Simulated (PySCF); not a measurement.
Field gradients from PBE0/pcSseg-1 densities (PySCF, non-relativistic) at GFN2-xTB geometries, isolated species, one conformer each; χzz is the principal value of largest magnitude, with Q(14N) = 0.02044 b, Q(17O) = −0.0256 b. Where η is near 1, a small change in the tensor can flip the sign of χzz. GFN2-xTB bond lengths can be off by several hundredths of an ångström, more for odd bonds, and the gradients follow them. A larger basis could move these couplings by a tenth or more.

(1) These 14N couplings (χzz in MHz, η) are listed in rising order: (-6.036, 0.91); (-5.354, 0.13); (-4.010, 0.03); (-2.952, 0.11); (-2.588, 0.13); (-0.375, 0.61). Assign them to: N4 (pyridine-type nitrogen) in `[CH:1]#[C:2][c:3]1[n:4][n:5][c:6]([C:7]([CH3:8])([CH3:9])[CH3:10])[s:11]1`; the pyrrole-type nitrogen of `Clc1cpc[nH]1`; the ammonium nitrogen of `CCCC[NH2+]C`; the pyrrole-type nitrogen of `FC1CP(n2cccc2)C1`; N2 (nitrogen bound to a thiocarbonyl carbon) in `[CH3:1][N:2]([CH3:3])[C:4](=[S:5])[c:6]1[cH:7][cH:8][cH:9][cH:10][n:11]1`; the pyridine-type nitrogen of `COC(=O)c1cnoc1`.

(2) Rank these 17O sites by the size of the quadrupole coupling, smallest first.
A. O7 (carbonate carbonyl oxygen) in `[N:1]#[C:2][CH:3]1[CH2:4][O:5][C:6](=[O:7])[O:8][CH2:9]1`
B. O2 (ether oxygen) in `[CH3:1][O:2][CH2:3][C@H:4]([F:5])[C:6](=[O:7])[Cl:8]`
C. O2 (ester single-bonded oxygen) in `[CH3:1][O:2][C:3](=[O:4])[c:5]1[cH:6][n:7][o:8][cH:9]1`

Answers

(1) -6.036 MHz, η 0.91: the pyridine-type nitrogen of `COC(=O)c1cnoc1`; -5.354 MHz, η 0.13: N4 (pyridine-type nitrogen) in `[CH:1]#[C:2][c:3]1[n:4][n:5][c:6]([C:7]([CH3:8])([CH3:9])[CH3:10])[s:11]1`; -4.010 MHz, η 0.03: N2 (nitrogen bound to a thiocarbonyl carbon) in `[CH3:1][N:2]([CH3:3])[C:4](=[S:5])[c:6]1[cH:7][cH:8][cH:9][cH:10][n:11]1`; -2.952 MHz, η 0.11: the pyrrole-type nitrogen of `Clc1cpc[nH]1`; -2.588 MHz, η 0.13: the pyrrole-type nitrogen of `FC1CP(n2cccc2)C1`; -0.375 MHz, η 0.61: the ammonium nitrogen of `CCCC[NH2+]C`.

(2) A (8.963 MHz), C (10.34 MHz), B (12.45 MHz).

All sites together:

```
nucleus                                                                                                                      site  Vzz (au)     η  χzz (MHz)
    14N                  N4 (pyridine-type nitrogen) in [CH:1]#[C:2][c:3]1[n:4][n:5][c:6]([C:7]([CH3:8])([CH3:9])[CH3:10])[s:11]1    -1.115  0.13     -5.354
    14N                                                                                 the pyrrole-type nitrogen of Clc1cpc[nH]1    -0.615  0.11     -2.952
    14N                                                                                      the ammonium nitrogen of CCCC[NH2+]C    -0.078  0.61     -0.375
    14N                                                                             the pyrrole-type nitrogen of FC1CP(n2cccc2)C1    -0.539  0.13     -2.588
    14N  N2 (nitrogen bound to a thiocarbonyl carbon) in [CH3:1][N:2]([CH3:3])[C:4](=[S:5])[c:6]1[cH:7][cH:8][cH:9][cH:10][n:11]1    -0.835  0.03     -4.010
    14N                                                                              the pyridine-type nitrogen of COC(=O)c1cnoc1    -1.257  0.91     -6.036
    17O                                 O2 (ester single-bonded oxygen) in [CH3:1][O:2][C:3](=[O:4])[c:5]1[cH:6][n:7][o:8][cH:9]1     1.719  0.41     -10.34
    17O                                O7 (carbonate carbonyl oxygen) in [N:1]#[C:2][CH:3]1[CH2:4][O:5][C:6](=[O:7])[O:8][CH2:9]1    -1.490  0.04      8.963
    17O                                                 O2 (ether oxygen) in [CH3:1][O:2][CH2:3][C@H:4]([F:5])[C:6](=[O:7])[Cl:8]    -2.069  0.97      12.45
```

Timing: 8 timed runs behind this (PBE0/pcSseg-1 NMR shielding; inputs of 9 to 21 atoms) needed 13 s to 1.7 min of wall time each (median 55 s), on one thread of various Arm Neoverse and Intel Xeon processors (where recorded). Some hosts were shared, so the times are rough.
